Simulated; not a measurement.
At LXXII, configuration [Ne] 3s2 3p2.

All-electron calculation, non-relativistic Kohn-Sham, BLYP, spin-polarised, spherical densities, point nucleus; open shells are filled with parallel spins first (spin-orbit coupling, left out, can overturn this in heavy ions); relativity is left out, which matters for an element this heavy. Program: a radial shooting solver on a logarithmic mesh with Libxc functionals.

Energy parts (eV):
part                      energy
total                 -408237.60
kinetic                408218.58
electron-nucleus      -844281.63
Hartree                 32293.60
exchange-correlation    -4468.16

Orbitals (lengths in bohr, moments of r in powers of bohr; r(90%) holds 90 % of the orbital's charge):
orbital	occ.	eigenvalue (eV)	r(90%)
1s up	1	-91399.90	0.0316
1s down	1	-91391.38	0.0316
2s up	1	-20409.25	0.113
2s down	1	-20402.27	0.113
2p up	3	-19977.19	0.100
2p down	3	-19967.95	0.1000
3s up	1	-8543.375	0.248
3s down	1	-8513.296	0.249
3p up	2	-8380.409	0.238
3p down	0	-8349.803	0.239
3d up	0	-8133.265	0.210
3d down	0	-8108.775	0.210
4s up	0	-4668.112	0.443
4s down	0	-4658.973	0.445
4p up	0	-4594.935	0.435
4p down	0	-4585.355	0.437

The highest occupied level is 3p up at -8380.4 eV. Summed over all electrons, <r^2> = 0.1692 bohr^2, which gives a Langevin (diamagnetic) susceptibility term of -0.134 x 10^-6 cm^3/mol.

The run behind this took 0.11 s of wall time on one thread (processor not recorded).
